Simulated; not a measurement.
Results of a calculation; reference values are marked as such.
Neutral actinium inside a hard spherical wall (all orbitals vanish at R), configuration held at [Rn] 6d1 7s2 and not refilled when levels cross. Code: a radial shooting solver on a logarithmic mesh with Libxc functionals. Model: scalar-relativistic Kohn-Sham, LDA (Slater exchange, Perdew-Wang correlation), spin-polarised, spherical densities, finite nucleus; open shells are filled with parallel spins first (spin-orbit coupling, left out, can overturn this in heavy ions); Fermi nuclear charge, rms radius 5.6697 fm. Eigenvalues in eV for spin up, with the zero of energy where the potential of the charges vanishes at infinity; a dash marks a level that is unbound or too diffuse for the functional's potential to be trusted. A positive occupied level is held by the wall or, in an anion where self-interaction has pushed it up, behind a barrier. The pressure on the wall is -dE/dV.

R (bohr) = free: E (hartree) -25678.4627; kinetic (hartree) 29766.411; e(6s) -40.818; e(6p) -20.363; e(7s) -4.221; e(6d) -2.536; e(7p, empty) -1.322; e(7d, empty) -; pressure (GPa) 0
R (bohr) = 20: E (hartree) -25678.4627; kinetic (hartree) 29766.411; e(6s) -40.818; e(6p) -20.363; e(7s) -4.221; e(6d) -2.536; e(7p, empty) -1.321; e(7d, empty) 0.636; pressure (GPa) < 0.0001
R (bohr) = 10: E (hartree) -25678.4591; kinetic (hartree) 29766.444; e(6s) -40.606; e(6p) -20.159; e(7s) -4.059; e(6d) -2.357; e(7p, empty) -0.893; e(7d, empty) 3.125; pressure (GPa) 0.0834
R (bohr) = 8: E (hartree) -25678.4377; kinetic (hartree) 29766.585; e(6s) -39.950; e(6p) -19.536; e(7s) -3.469; e(6d) -1.787; e(7p, empty) 0.263; e(7d, empty) 6.265; pressure (GPa) 0.871
R (bohr) = 7: E (hartree) -25678.3979; kinetic (hartree) 29766.799; e(6s) -39.180; e(6p) -18.817; e(7s) -2.629; e(6d) -1.069; e(7p, empty) 1.766; e(7d, empty) 9.555; pressure (GPa) 2.95
R (bohr) = 5: E (hartree) -25677.9902; kinetic (hartree) 29768.608; e(6s) -35.395; e(6p) -15.355; e(7s) 3.649; e(6d) 3.243; e(7p, empty) 11.835; e(7d, empty) 26.893; pressure (GPa) 47.6
R (bohr) = 4: E (hartree) -25676.9447; kinetic (hartree) 29772.996; e(6s) -30.146; e(6p) -10.291; e(7s) 16.268; e(6d) 10.636; e(7p, empty) 29.743; e(7d, empty) 52.485; pressure (GPa) 283
R (bohr) = 3.5: E (hartree) -25675.4908; kinetic (hartree) 29778.805; e(6s) -25.010; e(6p) -4.779; e(7s) 31.205; e(6d) 18.908; e(7p, empty) 49.259; e(7d, empty) 78.052; pressure (GPa) 803
R (bohr) = 3: E (hartree) -25672.1850; kinetic (hartree) 29791.167; e(6s) -16.025; e(6p) 5.869; e(7s) 60.450; e(6d) 34.831; e(7p, empty) 85.333; e(7d, empty) 122.76; pressure (GPa) 2580
R (bohr) = 2: E (hartree) -25639.6122; kinetic (hartree) 29900.184; e(6s) 50.600; e(6p) 90.828; e(7s) 266.26; e(6d) 150.69; e(7p, empty) 320.57; e(7d, empty) 389.76; pressure (GPa) 48700
R (bohr) = 1.5: E (hartree) -25549.9646; kinetic (hartree) 30170.785; e(6s) 220.46; e(6p) 294.59; e(7s) 674.48; e(6d) 389.78; e(7p, empty) 764.02; e(7d, empty) 859.35; pressure (GPa) 358000

Cost: 11 timed runs behind this needed 0.32 to 0.35 s of wall time each (median 0.33 s), on one thread (processor not recorded).
